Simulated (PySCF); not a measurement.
Species: 2,2,4,4,5,5-hexamethyl-1,3,2,4,5-diselenatrisilolane, C6H18Se2Si3.
Structure used (PBE0-D3(BJ)/def2-SVP), in Å, numbered top down from 1:
```xyz
29
C6H18Se2Si3 angstrom
C      3.1215   -0.6421   -1.4569
Si     2.1773   -0.2451    0.1131
C      3.3510   -0.1428    1.5700
Se     1.1441    1.7900   -0.2096
Si    -0.9887    1.2142    0.4472
C     -2.1275    2.5040   -0.3164
C     -1.1312    1.2112    2.3201
Si    -1.1498   -0.9466   -0.4292
C     -0.9709   -0.9495   -2.3001
C     -2.6477   -1.9481    0.1121
Se     0.6747   -1.9216    0.5892
H      3.8336    0.1653   -1.6925
H      2.4367   -0.7621   -2.3084
H      3.6850   -1.5792   -1.3284
H      2.8109    0.1390    2.4851
H      4.1280    0.6134    1.3755
H      3.8429   -1.1148    1.7349
H     -1.8882    3.5094    0.0642
H     -2.0286    2.5188   -1.4120
H     -3.1765    2.2834   -0.0615
H     -0.8456    2.1912    2.7327
H     -2.1639    0.9852    2.6326
H     -0.4642    0.4449    2.7428
H     -1.8788   -0.5411   -2.7734
H     -0.8088   -1.9717   -2.6754
H     -0.1168   -0.3233   -2.5987
H     -3.5670   -1.5126   -0.3112
H     -2.7394   -1.9603    1.2083
H     -2.5690   -2.9889   -0.2391
```

The closed-shell ground state was solved at several levels (PySCF, density fitting, gas phase). The calculation is non-relativistic and has no spin–orbit coupling, an omission that weighs most on selenium.

```json
{"level": "PBE0/pcSseg-1", "basis functions": "346", "total energy (Eh)": "-5909.4845", "HOMO (eV)": "-6.42", "LUMO (eV)": "-0.30", "gap (eV)": "6.12", "dipole (D)": "1.49"}
{"level": "mPW1PW91/pcSseg-1", "basis functions": "346", "total energy (Eh)": "-5911.0674", "HOMO (eV)": "-6.45", "LUMO (eV)": "-0.31", "gap (eV)": "6.14", "dipole (D)": "1.50"}
```

Problem. What might B3LYP/def2-SVPD (418 basis functions) give for the same quantities?

Solution. Total energy -5910.3865 Eh, HOMO -6.16 eV, LUMO -0.62 eV, gap 5.54 eV, dipole 1.45 D.

Problem. Over all these levels, which gives the widest orbital gap and which the narrowest?

Solution. mPW1PW91/pcSseg-1 (global hybrid, 25 % exact exchange) has the widest, 6.14 eV, and B3LYP/def2-SVPD (global hybrid, 20 % exact exchange) the narrowest, 5.54 eV. Functional and basis both differ between the two, so the spread mixes both effects.

Problem. How far do the dipole and the HOMO energy spread over the levels?

Solution. The dipole runs from 1.45 to 1.50 D (mean 1.48 D) and the HOMO from -6.45 to -6.16 eV.

One conformer stands for the species.

Wall times with 29 atoms in the input: mPW1PW91/pcSseg-1 NMR shielding, 3 min; PBE0/pcSseg-1 NMR shielding, 3.2 min; TDDFT B3LYP/def2-SVPD, 5.8 min. They ran on one thread of Arm Neoverse V1. The times give a sense of scale, and aren't a controlled comparison. The hosts were shared with other jobs, which can slow a run.
